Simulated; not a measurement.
Reactions of H₅NO₂SSi (`N[Si](O)(O)S`).

Isolated molecules relaxed with PBE0-D4/def2-TZVP; ΔE leaves out vibrations. CCSD(T)/CBS adds triple-zeta CCSD(T) − MP2 to the extrapolated MP2 energy (def2 sets, frozen cores). This one scheme is used for every species. Functionals use def2-TZVPP. def2 core potentials past Kr. For Te outer-core shells are correlated without core-valence functions, which leaves a few kJ/mol of doubt a bond. Each species was taken in one conformer, which may not be the lowest.

| reaction | CCSD(T)/CBS(def2) (kJ/mol) |
| --- | --- |
| `N[Si](O)(O)S` + H₂S → `N[Si](O)(S)S` + H₂O | ? |
| `N[Si](O)(O)S` + H₂O → `N[Si](O)(O)O` + H₂S | -49 |
| `N[Si](O)(O)S` + H₂ → `N[SiH](O)S` + H₂O | 98 |
| `N[Si](O)(O)S` + H₂ → `O[SiH](O)S` + NH₃ | ? |
| `N[Si](O)(O)S` → `O[Si]O` + `NS` | ? |
| `N[Si](O)(O)S` + `C=N` → `N=C[Si](N)(O)S` + H₂O | 108 |
| `N[Si](O)(O)S` + `O[SiH2]O[SiH2]F` → `N[Si](O)(O)F` + `O[SiH2]O[SiH2]S` | -13 |
| `N[Si](O)(O)S` + H₂Te → `N[Si](O)(O)[TeH]` + H₂S | 2 |
| `N[Si](O)(O)S` + `CN[Si](N)(F)F` → `CN([Si](N)(O)O)[Si](N)(F)F` + H₂S | -1 |
| `N[Si](O)(O)S` + H₂O → `O[Si](O)(O)S` + NH₃ | -41 |

Problem. Fill in the missing values. (Best estimate.)

Solution. The calculation gave: `N[Si](O)(O)S` + H₂S → `N[Si](O)(S)S` + H₂O: +49.8 kJ/mol; `N[Si](O)(O)S` + H₂ → `O[SiH](O)S` + NH₃: +56.4 kJ/mol; `N[Si](O)(O)S` → `O[Si]O` + `NS`: +379.5 kJ/mol.

Largest T1 diagnostic: 0.015, for `O[Si]O`.

Wall-clock times of runs on species here (2 to 19 atoms): PBE0-D4/def2-TZVPP single point (21 runs), 0.05 to 5.5 s each on 2 to 4 threads, plus one NVIDIA H100 GPU for 2 of the runs; PBE0-D4/def2-TZVP vibrational analysis (18 runs), 0.15 s to 5.7 min each on 2 to 4 threads. They ran on various AMD EPYC, Arm Neoverse and Intel Xeon processors (where recorded). Some hosts and some GPUs were shared, and the program was a development build.
